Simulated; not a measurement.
Results of a calculation; reference values are marked as such.
Trend from Hf to Rn: ionisation energy by Delta-SCF between NIST ground configurations, and size. Level of theory: scalar-relativistic Kohn-Sham, SCAN, spin-unpolarised, spherical densities, finite nucleus; meta-GGA in the generalised Kohn-Sham scheme; Fermi nuclear charge, rms radius of each element as measured or else 0.836 A^(1/3) + 0.57 fm (a radial shooting solver on a logarithmic mesh with Libxc functionals).

| species | configuration | configuration of the ion | IE (eV) | NIST (eV) | kind | outermost | <r> outermost (bohr) |
|---|---|---|---|---|---|---|---|
| Hf | [Xe] 4f14 5d2 6s2 | [Xe] 4f14 5d1 6s2 | 6.459 | 6.825 | exp. | 6s | 3.40 |
| Ta | [Xe] 4f14 5d3 6s2 | [Xe] 4f14 5d3 6s1 | 8.803 | 7.550 | exp. | 6s | 3.23 |
| W | [Xe] 4f14 5d4 6s2 | [Xe] 4f14 5d4 6s1 | 9.308 | 7.864 | exp. | 6s | 3.10 |
| Re | [Xe] 4f14 5d5 6s2 | [Xe] 4f14 5d5 6s1 | 9.754 | 7.834 | exp. | 6s | 2.98 |
| Os | [Xe] 4f14 5d6 6s2 | [Xe] 4f14 5d6 6s1 | 10.115 | 8.438 | exp. | 6s | 2.89 |
| Ir | [Xe] 4f14 5d7 6s2 | [Xe] 4f14 5d7 6s1 | 10.413 | 8.967 | exp. | 6s | 2.82 |
| Pt | [Xe] 4f14 5d9 6s1 | [Xe] 4f14 5d9 | 9.286 | 8.959 | exp. | 6s | 2.86 |
| Au | [Xe] 4f14 5d10 6s1 | [Xe] 4f14 5d10 | 9.447 | 9.226 | exp. | 6s | 2.80 |
| Hg | [Hg] | [Xe] 4f14 5d10 6s1 | 11.084 | 10.438 | exp. | 6s | 2.65 |
| Tl | [Hg] 6p1 | [Hg] | 5.132 | 6.108 | exp. | 6p | 3.67 |
| Pb | [Hg] 6p2 | [Hg] 6p1 | 6.717 | 7.417 | exp. | 6p | 3.30 |
| Bi | [Hg] 6p3 | [Hg] 6p2 | 8.045 | 7.286 | exp. | 6p | 3.04 |
| Po | [Hg] 6p4 | [Hg] 6p3 | 9.387 | 8.418 | exp. | 6p | 2.80 |
| At | [Hg] 6p5 | [Hg] 6p4 | 10.749 | 9.318 | exp. | 6p | 2.61 |
| Rn | [Rn] | [Hg] 6p5 | 12.103 | 10.749 | exp. | 6p | 2.46 |

Reference values: NIST Atomic Spectra Database (exp. = measured, semi-emp. = semi-empirical, theory = theoretical value adopted there). Spin polarisation and multiplet splitting are left out, so open shells lie too high by an amount that depends on their filling. Spin-orbit splitting is averaged out at the scalar-relativistic level.

Beside tabulated values, note that spin-unpolarised runs miss the spin-polarisation part of the exchange energy of open shells, and scalar-relativistic runs lack spin-orbit coupling.

Timing: 30 timed runs behind this took 0.1 to 0.17 s of wall time each (median 0.12 s), on one thread (processor not recorded).
